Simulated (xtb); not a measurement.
H₂Al₂Br₄O₂, singlet, at a GFN2-xTB geometry (such geometries of metal compounds can be far from the true shape). Base run: xtb with GFN0-xTB.

The xtb input:
```
$ xtb mol.xyz --gfn 0 --json

# file mol.xyz
10

Al     1.38701009     0.11233552    -0.00946622
Al    -1.38701009    -0.11233552     0.00946622
O     -0.09847626     1.21491156    -0.01160430
H     -0.17618393     2.17359896    -0.02076126
Br     2.46872936     0.21877286     1.95431315
Br     2.44502965     0.17919805    -1.98784913
O      0.09847626    -1.21491156     0.01160430
H      0.17618393    -2.17359896     0.02076126
Br    -2.44502965    -0.17919805     1.98784913
Br    -2.46872936    -0.21877286    -1.95431315
```

The base run was repeated with changes; each row names its change, and settings that it needs were set with it.

| change | ΔE vs base (mEh) | HOMO-LUMO gap (eV) |
|---|---|---|
| base | 0.000 | 5.61 |
| etemp = 5000 | -0.349 | 5.61 |
| etemp = 1000 | 0.000 | 5.61 |
| acc = 0.1 | 0.000 | 5.61 |
| acc = 30 | 0.000 | 5.61 |
